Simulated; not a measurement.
# Strength of the Ge–H bond: GeH2(CH3)(CN) → GeH(CH3)(CN) + H

Species: GeH2(CH3)(CN), singlet; GeH(CH3)(CN), doublet; H atom, doublet. 

Shapes, held fixed at every level: PBE0-D4/def2-TZVP. Programs: an electronic-structure code. The zero-point and thermal change to 298 K, harmonic and unscaled (PBE0-D4/def2-TZVP), is -18.0 kJ/mol.

```json
{"level": "MP2/def2-SVP", "kind": "perturbation theory", "ΔH(298 K) (kJ/mol)": "+344.7", "less CCSD(T)/def2-TZVPP": "-14.0"}
{"level": "HF/def2-SVP", "kind": "Hartree–Fock", "ΔH(298 K) (kJ/mol)": "+276.4", "less CCSD(T)/def2-TZVPP": "-82.3"}
{"level": "PBE-D4/def2-TZVPP", "kind": "GGA", "ΔH(298 K) (kJ/mol)": "+336.2", "less CCSD(T)/def2-TZVPP": "-22.5"}
{"level": "B3LYP-D4/def2-TZVPP", "kind": "global hybrid", "ΔH(298 K) (kJ/mol)": "+350.2", "less CCSD(T)/def2-TZVPP": "-8.5"}
{"level": "BHLYP-D4/def2-TZVPP", "kind": "global hybrid", "ΔH(298 K) (kJ/mol)": "+353.0", "less CCSD(T)/def2-TZVPP": "-5.7"}
{"level": "PBE0-D4/def2-TZVPP", "kind": "global hybrid", "ΔH(298 K) (kJ/mol)": "+341.7", "less CCSD(T)/def2-TZVPP": "-17.0"}
{"level": "wB97X-V/def2-TZVPP", "kind": "range-separated hybrid", "ΔH(298 K) (kJ/mol)": "+360.9", "less CCSD(T)/def2-TZVPP": "+2.2"}
{"level": "CCSD(T)/def2-TZVPP", "kind": "coupled cluster or CI", "ΔH(298 K) (kJ/mol)": "+358.7", "less CCSD(T)/def2-TZVPP": "0.0"}
```

The highest level, CCSD(T)/def2-TZVPP, gives ΔH(298 K) = +358.7 kJ/mol; the levels span +276.4 to +360.9. The column of differences is taken from that level and isn't an error. Hartree–Fock misses the correlation of the pair that is broken and comes out low. No measured value is set beside it here. Spin contamination: GeH(CH3)(CN) (⟨S²⟩ up to 0.79). Open shells run unrestricted. Relativity is left out for Ge. Outer-core shells of Ge are correlated, in sets that cover them unevenly.

Run times: 24 timed runs behind this (inputs of 8 to 11 atoms) needed 1.9 s to 4.5 min of wall time each (median 5.8 s), on 2 to 4 threads of AMD EPYC 7B13 or Intel Xeon Platinum 8488C (where recorded). Among them: PBE-D4/def2-TZVPP single point (3 runs, 8 to 11 atoms), 1.9 to 3.8 s each; PBE0-D4/def2-TZVP vibrational analysis (2 runs, 8 to 9 atoms), 77 s to 4.5 min each. The times give a sense of scale, and aren't a controlled comparison. Some hosts were shared with other jobs. The program was a development build.
